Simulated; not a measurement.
All-electron atom: Md55+ in [Kr] 4d10. Method: Dirac Kohn-Sham, BLYP, spin-unpolarised, spherical densities, finite nucleus; Fermi nuclear charge, rms radius 5.89 fm (estimated from 0.836 A^(1/3) + 0.57 fm); computed with a radial shooting solver on a logarithmic mesh with Libxc functionals.

Normalised radial functions P(r) = r R(r) (large component), r in bohr:

```
   r/bohr * 4s1/2, o 4p3/2, + 4d3/2 (the largest magnitude, 2.31, reaches the edge; | marks zero, & curves that meet)
 0.001845                             &      *
 0.002346                             +o     *
 0.002958                             +o      *
 0.003761                             +o      *
 0.004781                             + o     *
 0.006078                             +  o   *
 0.007665                             +   o *
 0.009744                             |+  *o
  0.01239                             |&     o
  0.01575                          *  | +      o
  0.02002                      *      |  +      o
  0.02525                  *          |   +       o
  0.03209                 *           |      +   o
   0.0408                    *        |       o +
  0.05186                           * |  o         +
  0.06541                        o    |      *        +
  0.08315                o            |              *+
   0.1057             o               |           +   *
   0.1344                   o         | +    *
   0.1708                  +*         |   o
   0.2154     * +                     |                  o
   0.2739  * +                        |                         o
   0.3482         +*                  |                     o
   0.4426                  +  *       |           o
   0.5582                         + * |   o
   0.7096                            +*o
    0.902                             &
```

4s1/2: eigenvalue -4504.9 eV, 3 radial nodes at r = 0.0129, 0.0552, 0.148 bohr, <r> = 0.259 bohr, 90 % of the charge inside 0.369 bohr. 4p3/2: eigenvalue -3847.0 eV, 2 radial nodes at r = 0.0562, 0.162 bohr, <r> = 0.285 bohr, 90 % of the charge inside 0.408 bohr. 4d3/2: eigenvalue -3565.6 eV, 1 radial node at r = 0.139 bohr, <r> = 0.273 bohr, 90 % of the charge inside 0.399 bohr.

Timing: the run behind this took 0.1 s (wall time) on one thread (processor not recorded).
